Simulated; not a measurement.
A made-up structure of C2H4OSi, closed shell:

```
8
angstrom
O 2.5884 0.9016 0.4445
C 1.3798 0.4809 0.2418
C 0.2586 0.0492 0.1133
Si -1.4176 -0.5982 -0.0901
H 0.9724 0.4066 1.2175
H -2.3729 0.1402 0.7750
H -1.8407 -0.4478 -1.5060
H -1.4534 -2.0370 0.2754
```

It is relaxed with PBE-D4/def2-SVP and then PBE0-D4/def2-TZVP. Atoms count as bonded within 1.22 times the sum of their covalent radii (H–H: 0.88 Å). The end point is not checked to be a true minimum.

(1) Does its bonding change? (Judge from chemistry; the calculation decides.)

Results:

(1) Computed: Yes. Formed: C3–H5; broken: C2–H5.

Where it ends: The first stage lowers the energy by 3.32 eV in 12 steps. It ends as C₂H₄OSi (O=C=C[SiH3]):
```xyz
8
angstrom
O 2.1628 0.9516 -0.5461
C 1.3153 0.5140 0.1058
C 0.3339 0.0142 0.8096
Si -1.2274 -0.5211 -0.0205
H 0.4832 -0.0671 1.8800
H -2.3911 0.2353 0.5106
H -1.0868 -0.2627 -1.4753
H -1.4753 -1.9686 0.2072
```

For scale, one of the runs: PBE0-D4/def2-TZVP relaxation, 154 basis functions, launched by `dft run in.yaml --threads 2 --pin off --events-out ev --progress --plain --max-ram 4352MiB`. Hardware: 2 CPU threads of an Arm Neoverse N1, shared host. Wall time about 45 s.
